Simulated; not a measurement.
`BN(C)[SiH2]F` + H₂ → `BN(C)[SiH3]` + H–F  (hydrogenolysis of the Si–F bond)

Gas-phase electronic energies from the program, PBE0-D4/def2-TZVP geometries. CCSD(T)/CBS adds triple-zeta CCSD(T) − MP2 to the extrapolated MP2 energy (def2 sets, frozen cores). This one scheme is used for every species. Functionals use def2-TZVPP. Each species was taken in one conformer, which may not be the lowest.

`BN(C)[SiH2]F`:

Z-matrix (Å, degrees):
```
C
N 1 1.462
H 1 1.094 2 111.0
H 1 1.090 2 109.6 3 119.9
H 1 1.093 2 111.0 3 -120.2
Si 2 1.733 1 117.0 3 56.0
B 2 1.399 1 121.9 3 -123.6
F 6 1.599 2 109.4 1 64.4
H 6 1.482 2 109.4 1 -51.0
H 6 1.474 2 109.7 1 -176.2
H 7 1.197 2 119.1 1 -179.1
H 7 1.198 2 119.4 1 1.2
```

H₂:

Cartesian coordinates in Å:
```
H 0.273 0.249 -0.048
H -0.273 -0.249 0.048
```

`BN(C)[SiH3]`:

Cartesian coordinates in Å:
```
B -0.955 -1.331 -0.111
N -0.128 -0.207 -0.099
C 0.529 0.279 -1.307
Si 0.187 0.709 1.359
H -1.470 -1.689 0.909
H -1.132 -1.918 -1.142
H 0.266 -0.359 -2.151
H 0.222 1.304 -1.538
H 1.618 0.273 -1.194
H 1.651 0.721 1.627
H -0.544 0.098 2.489
H -0.243 2.120 1.157
```

H–F:

Z-matrix (Å, degrees):
```
F
H 1 0.920
```

CCSD(T)/CBS gives +1.32 eV.

Task: Another level gave +1.34 eV. Which?
A. r2SCAN/def2-TZVPP
B. CCSD/def2-TZVPP
C. PBE0/def2-TZVPP
D. ωB97X-V/def2-TZVPP

Result: D. ωB97X-V 1.34, PBE0 1.23, r2SCAN 1.39, CCSD/def2-TZVPP 1.29 eV.

Largest T1 diagnostic among the species: 0.012.

CCSD(T)/CBS has its own doubt, a few kJ/mol and more with outer-core shells, so smaller differences from it don't rank the levels.

Wall-clock times of runs on species here (2 to 12 atoms): PBE0-D4/def2-TZVP vibrational analysis (3 runs), 0.15 s to 3.8 min each on 2 threads; PBE0-D4/def2-TZVPP single point (4 runs), 0.05 to 4.9 s each on 2 to 4 threads; PBE0-D4/def2-TZVP relaxation (4 runs), 0.15 to 52 s each on 2 to 4 threads; CCSD(T)/def2-TZVPP single point (4 runs), 0.1 s to 11 min each on 2 to 4 threads. The processor was Arm Neoverse V1 (where recorded). Some hosts were shared, and the program was a development build.
